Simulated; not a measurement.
Task: Name a neutral molecule of Br, C, Cl, In, O and H with size of the dipole moment (ωB97M-V/def2-TZVPP) between 1.35 and 1.65 D and HOMO–LUMO gap (PBE0/def2-TZVPP) between 5.35 and 5.65 eV (PBE0-D4/def2-TZVP geometry).

Result: `C[O][In]([Cl])[Br]` (1.44 D, 5.61 eV). Other molecules can fit too; these were computed, each in one conformer that needn't be the lowest.

Wall-clock time of a run on this molecule: PBE0-D4/def2-TZVP vibrational analysis, 2.2 min. It ran on one NVIDIA H100 GPU, with 2 threads of AMD EPYC 7R13. Shared host and GPU; development build.
